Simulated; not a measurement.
The same molecule with X = B, Ga, In. PBE0-D4/def2-TZVP geometries, multiplicity 1. Each molecule was computed in one conformer, which needn't be the lowest.

Elements past krypton have def2 core potentials. Scalar relativity is left out up to krypton.

```json
{"X": "Ga", "molecule": "`C[Se][GaH][Cl]`", "mean X–Cl bond length / Å": "2.153", "mean X–H bond length / Å": "1.552", "mean X–Se bond length / Å": "2.300", "HOMO–LUMO gap (PBE0/def2-TZVPP) / eV": "5.73", "LUMO energy (PBE/def2-TZVPP) / eV": "-2.11", "HOMO–LUMO gap (ωB97M-V/def2-TZVPP) / eV": "9.54"}
{"X": "In", "molecule": "`C[Se][InH][Cl]`", "mean X–Cl bond length / Å": "2.344", "mean X–H bond length / Å": "1.701", "mean X–Se bond length / Å": "2.475", "HOMO–LUMO gap (PBE0/def2-TZVPP) / eV": "5.39", "LUMO energy (PBE/def2-TZVPP) / eV": "-2.27", "HOMO–LUMO gap (ωB97M-V/def2-TZVPP) / eV": "9.01"}
```

(1) Give the row for X = B, `C[Se]BCl`. (An estimate is asked.)

Results:

(1) The calculation gave: 
| X | molecule | mean X–Cl bond length / Å | mean X–H bond length / Å | mean X–Se bond length / Å | HOMO–LUMO gap (PBE0/def2-TZVPP) / eV | LUMO energy (PBE/def2-TZVPP) / eV | HOMO–LUMO gap (ωB97M-V/def2-TZVPP) / eV |
| --- | --- | --- | --- | --- | --- | --- | --- |
| B | `C[Se]BCl` | 1.746 | 1.191 | 1.903 | 6.09 | -2.09 | 10.14 |

From B to In the mean X–Cl bond length rises at each step, by 0.598 Å in all; the mean X–H bond length rises at each step, by 0.510 Å in all; the mean X–Se bond length rises at each step, by 0.572 Å in all; the HOMO–LUMO gap (PBE0/def2-TZVPP) falls at each step, by 0.70 eV in all; the LUMO energy (PBE/def2-TZVPP) falls at each step, by 0.18 eV in all; the HOMO–LUMO gap (ωB97M-V/def2-TZVPP) falls at each step, by 1.13 eV in all. Bonds lengthen as the atom grows down the group.

Spin–orbit coupling is left out; it splits and shifts lone-pair levels of the heavy atoms by tenths of an eV.

Positive LUMOs are unbound, so they and the gaps depend on the basis.

Wall-clock times of runs on species here (8 atoms): PBE0-D4/def2-TZVPP single point (3 runs), 2.4 to 6 s each on 2 to 4 threads; B97M-V/def2-TZVPP single point (3 runs), 7 to 13 s each on 2 to 4 threads; PBE0-D4/def2-TZVP relaxation (3 runs), 24 to 76 s each on 2 to 4 threads, plus one NVIDIA H100 GPU for one of the runs; PBE0-D4/def2-TZVP vibrational analysis (3 runs), 91 s to 2.7 min each on 2 to 4 threads, plus one NVIDIA H100 GPU for one of the runs. They ran on AMD EPYC 7R13 or Arm Neoverse V1 (where recorded). Some hosts and some GPUs were shared, so the times are rough. The program was a development build.
